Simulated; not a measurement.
All-electron atom: Bi X in [Xe] 4f14 5d(3/2: 4, 5/2: 2). Calculated with a radial shooting solver on a logarithmic mesh with Libxc functionals: Dirac Kohn-Sham, PBE, spin-unpolarised, spherical densities, finite nucleus; Fermi nuclear charge, rms radius 5.5211 fm.

Unscreened Slater integrals over Kohn-Sham orbitals (hartree). Large and small components are both included.

| integral | value |
|---|---|
| F0(5d5/2,5d5/2) | 0.81413 |
| F2(5d5/2,5d5/2) | 0.43636 |
| F4(5d5/2,5d5/2) | 0.29723 |
| F0(5d5/2,5d3/2) | 0.82343 |
| F2(5d5/2,5d3/2) | 0.44083 |
| G2(5d5/2,5d3/2) | 0.44005 |
| G4(5d5/2,5d3/2) | 0.29975 |
| F0(5d5/2,5p3/2) | 0.87495 |
| F2(5d5/2,5p3/2) | 0.46037 |
| G1(5d5/2,5p3/2) | 0.57325 |
| G3(5d5/2,5p3/2) | 0.36178 |
| F0(5d5/2,5p1/2) | 0.90166 |
| G3(5d5/2,5p1/2) | 0.33737 |
| F0(5d3/2,5d3/2) | 0.83318 |
| F2(5d3/2,5d3/2) | 0.44612 |
| F0(5d3/2,5p3/2) | 0.88729 |
| F2(5d3/2,5p3/2) | 0.47004 |
| G1(5d3/2,5p3/2) | 0.59124 |
| G3(5d3/2,5p3/2) | 0.37321 |
| F0(5d3/2,5p1/2) | 0.91568 |
| G1(5d3/2,5p1/2) | 0.56092 |
| F0(5p3/2,5p3/2) | 0.95658 |
| F2(5p3/2,5p3/2) | 0.51930 |
| F0(5p3/2,5p1/2) | 0.99480 |
| G2(5p3/2,5p1/2) | 0.52224 |
| F0(5p1/2,5p1/2) | 1.0405 |

Run time: the run behind this took 0.15 s on one thread (processor not recorded).
